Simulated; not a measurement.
Reactions of BH$_{8}$NSi$_{2}$, SMILES `NB[SiH2][SiH3]`.

Isolated molecules relaxed with PBE0-D4/def2-TZVP; ΔE leaves out vibrations. CCSD(T)/CBS is the MP2 limit (def2-TZVPP, def2-QZVPP) plus CCSD(T) − MP2 in def2-TZVPP, frozen cores. This one scheme is used for every species. Functionals use def2-TZVPP. B3LYP here is the variant with VWN-RPA as its local correlation; programs differ in this. Elements past krypton have def2 core potentials. For Ge, Sn outer-core shells are correlated without core-valence functions, which leaves a few kJ/mol of doubt a bond. Scalar relativity is left out up to krypton. One conformer a species, not always the lowest.

```tsv
reaction	CCSD(T)/CBS(def2) (eV)
`NB[SiH2][SiH3]` + H₂S → `NBS` + `[SiH3][SiH3]`	?
`NB[SiH2][SiH3]` + H–F → `F[SiH2][SiH3]` + `BN`	-1.32
`NB[SiH2][SiH3]` + `[NH2][GeH3]` → `[SiH3][SiH2][NH][GeH3]` + `BN`	-0.65
`NB[SiH2][SiH3]` + `CC=N` → `N=CC[SiH2][SiH3]` + `BN`	-0.06
`NB[SiH2][SiH3]` + `[CH3][AlH][OH]` → `[CH3][AlH][O][SiH2][SiH3]` + `BN`	-1.16
`NB[SiH2][SiH3]` + NH₃ → `NBN` + `[SiH3][SiH3]`	-1.02
`NB[SiH2][SiH3]` + `[OH][SnH3]` → `[SiH3][SiH2][O][SnH3]` + `BN`	?
`NB[SiH2][SiH3]` + `C=N` → `N=CBN` + `[SiH3][SiH3]`	-0.16
`NB[SiH2][SiH3]` + H₂O → `NBO` + `[SiH3][SiH3]`	?
```

**Question.** Fill in the missing values. (Best estimate.)

**Answer.** The program gave: `NB[SiH2][SiH3]` + H₂S → `NBS` + `[SiH3][SiH3]`: -0.79 eV; `NB[SiH2][SiH3]` + `[OH][SnH3]` → `[SiH3][SiH2][O][SnH3]` + `BN`: -1.16 eV; `NB[SiH2][SiH3]` + H₂O → `NBO` + `[SiH3][SiH3]`: -1.27 eV.

Largest T1 diagnostic: 0.014, for `NB[SiH2][SiH3]`.

Wall times of runs on species here (2 to 14 atoms): PBE0-D4/def2-TZVPP single point (21 runs), 0.15 to 6 s each; PBE0-D4/def2-TZVP relaxation (21 runs), 0.6 s to 2.1 min each; MP2/def2-QZVPP single point (13 runs), 6.5 to 41 s each; PBE0-D4/def2-TZVP vibrational analysis (17 runs), 0.8 s to 1.7 min each. They ran on 2 to 4 threads of various AMD EPYC, Arm Neoverse and Intel Xeon processors (where recorded). Some hosts were shared, and the program was a development build.
